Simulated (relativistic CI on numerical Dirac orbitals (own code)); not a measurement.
# Electric-dipole transitions in Ds⁴⁸⁺

Calculated at this level of theory: Dirac-Coulomb-Breit CI, KLI orbitals optimised for each configuration, model QED (radiative potential, 1s self-energy scaled to tabulated hydrogen-like ionisation energies), unscaled Slater integrals (own radial code, finite nucleus).

Configurations in the expansion (outside the closed core [Kr]): 4d¹⁰4f¹⁴5s², 4d¹⁰4f¹⁴5s5p, 4d¹⁰4f¹⁴5s5d, 4d¹⁰4f¹⁴5s5f, 4d¹⁰4f¹⁴5s5g, 4d¹⁰4f¹⁴5p5d, 4d¹⁰4f¹³5s²5p, 4d¹⁰4f¹⁴5s6s, 4d¹⁰4f¹³5s²5d, 4d¹⁰4f¹⁴5p5g, 4d¹⁰4f¹⁴5d5f, 4d¹⁰4f¹⁴5s6p, 4d¹⁰4f¹³5s²5f, 4d⁹4f¹⁴5s²5p, 4d¹⁰4f¹⁴5s6d, 4d¹⁰4f¹³5s²6s, 4d¹⁰4f¹⁴5p², 4d¹⁰4f¹³5p³, 4d¹⁰4f¹⁴5d², 4d¹⁰4f¹³5p5d², 4d¹⁰4f¹⁴5f², 4d¹⁰4f¹³5p5f², 4d¹⁰4f¹⁴5p5f, 4d¹⁰4f¹³5p²5f, 4d¹⁰4f¹⁴5g², 4d¹⁰4f¹³5p5g², 4d¹⁰4f¹⁴5d5g, 4d¹⁰4f¹³5p5d5g. Double excitations out of closed p, d and f shells are left out; levels of such configurations are missing from the list, as are those of other unlisted configurations, and high levels can miss mixing partners. These lack a partner that the ground configuration has and come out too high: 4d¹⁰4f¹³5s²5d, 4d⁹4f¹⁴5s²5p, 4d¹⁰4f¹³5s²6s, 4d¹⁰4f¹³5s²5f.

```csv
λ vac (Å),Lower,Upper,A (s⁻¹),E lower (eV),E upper (eV)
24.114,4d¹⁰4f¹³5s²5p ³D3 [9],4d⁹4f¹⁴5s²5p ³P°2 [83],6.37e+12,464.82,978.99
24.143,4d¹⁰4f¹³5s²5p ³G4 [10],4d⁹4f¹⁴5s²5p ³F°3 [84],5.03e+12,465.47,979.01
29.493,4d¹⁰4f¹³5s²5p ³D3 [9],4d¹⁰4f¹³5s²5d ³G°4 [46],2.09e+12,464.82,885.21
29.538,4d¹⁰4f¹³5s²5p ³G4 [10],4d¹⁰4f¹³5s²5d ³G°4 [46],2.90e+12,465.47,885.21
29.614,4d¹⁰4f¹³5s²5p ³D3 [9],4d¹⁰4f¹³5s²5d ³F°3 [45],3.60e+12,464.82,883.50
29.742,4d¹⁰4f¹³5s²5p ³G3 [11],4d¹⁰4f¹³5s²5d ³H°4 [51],4.95e+12,498.47,915.33
29.770,4d¹⁰4f¹³5s²5p ³G4 [10],4d¹⁰4f¹³5s²5d ³H°5 [44],4.96e+12,465.47,881.94
29.985,4d¹⁰4f¹³5s²5p ³D3 [9],4d¹⁰4f¹³5s²5d ³P°2 [43],3.98e+12,464.82,878.31
30.032,4d¹⁰4f¹⁴5p² ¹D2 [8],4d¹⁰4f¹⁴5p5d ³F°3 [40],3.74e+12,459.01,871.86
30.099,4d¹⁰4f¹⁴5p² ³P0 [4],4d¹⁰4f¹⁴5p5d ³D°1 [18],6.23e+12,218.80,630.73
30.169,4d¹⁰4f¹⁴5s5p ³P°1 [3],4d¹⁰4f¹⁴5s5d ³D2 [14],5.54e+12,105.17,516.13
30.408,4d¹⁰4f¹⁴5p5d ³F°3 [20],4d¹⁰4f¹⁴5d² ¹G4 [94],4.12e+12,667.07,1074.81
34.396,4d¹⁰4f¹⁴5s5p ³P°2 [5],4d¹⁰4f¹⁴5p² ³P2 [21],2.96e+12,343.59,704.05
34.711,4d¹⁰4f¹⁴5s² ¹S0 [1],4d¹⁰4f¹⁴5s5p ¹P°1 [6],4.19e+12,0.00,357.19
34.854,4d¹⁰4f¹⁴5s5d ³D2 [14],4d¹⁰4f¹⁴5p5d ³F°3 [40],4.04e+12,516.13,871.86
35.039,4d¹⁰4f¹⁴5s5p ³P°1 [3],4d¹⁰4f¹⁴5p² ¹D2 [8],2.06e+12,105.17,459.01
35.618,4d¹⁰4f¹⁴5s5d ³D3 [15],4d¹⁰4f¹⁴5p5d ³F°4 [49],3.05e+12,554.57,902.67
35.744,4d¹⁰4f¹⁴5s5p ¹P°1 [6],4d¹⁰4f¹⁴5p² ³P2 [21],3.16e+12,357.19,704.05
50.653,4d¹⁰4f¹⁴5p5d ³F°2 [17],4d¹⁰4f¹⁴5p5f ³G3 [35],1.39e+12,616.56,861.33
51.403,4d¹⁰4f¹⁴5s5d ³D2 [14],4d¹⁰4f¹⁴5s5f ³F°3 [32],1.18e+12,516.13,757.33
57.811,4d¹⁰4f¹⁴5p² ³P2 [21],4d¹⁰4f¹⁴5p5d ³D°3 [54],1.72e+12,704.05,918.52
57.921,4d¹⁰4f¹⁴5p5d ³D°3 [54],4d¹⁰4f¹⁴5p5f ¹G4 [115],2.37e+12,918.52,1132.57
58.118,4d¹⁰4f¹⁴5s5d ³D3 [15],4d¹⁰4f¹⁴5s5f ³F°4 [33],1.02e+12,554.57,767.91
58.328,4d¹⁰4f¹³5s²5p ³G5 [22],4d¹⁰4f¹³5s²5d ³H°6 [57],1.00e+12,710.94,923.50
58.329,4d¹⁰4f¹³5s²5p ³G4 [28],4d¹⁰4f¹³5s²5d ³H°5 [71],1.00e+12,745.65,958.21
58.766,4d¹⁰4f¹⁴5s5p ³P°2 [5],4d¹⁰4f¹⁴5s5d ³D3 [15],9.64e+11,343.59,554.57
58.814,4d¹⁰4f¹⁴5s5d ¹D2 [16],4d¹⁰4f¹⁴5s5f ¹F°3 [34],1.05e+12,560.99,771.80
59.280,4d¹⁰4f¹⁴5p² ³P1 [7],4d¹⁰4f¹⁴5p5d ³P°2 [19],8.30e+11,457.38,666.53
59.590,4d¹⁰4f¹⁴5p² ¹D2 [8],4d¹⁰4f¹⁴5p5d ³F°3 [20],7.46e+11,459.01,667.07
60.835,4d¹⁰4f¹⁴5s5p ¹P°1 [6],4d¹⁰4f¹⁴5s5d ¹D2 [16],8.23e+11,357.19,560.99
```

Terms are leading LS components. Brackets give the number of a level in order of energy, since labels repeat. The list gives strong lines, with weight on those to low levels, without lines whose two gauges differ by over a factor of 2.5, among the lowest 400 of 4541 levels, so that lines to higher ones, which can be the strongest, are missing. Levels whose partners in the same complex of configurations lie outside the list can be far off, and so can their lines. Rates are taken at the computed energies, electric ones in the length gauge.

At this charge energies of transitions that change n are usually good to better than 1 %, and those within a shell (Δn = 0) to a few per cent.

LS names give the leading component of a level, which can be under half, so a name can repeat, a term be missing and a line seem to break the LS rules.

Timing: the run behind this needed 10 s on one thread of Intel Xeon Platinum 8259CL (Skylake/Cascade Lake). The host was shared with other jobs, which can slow a run.
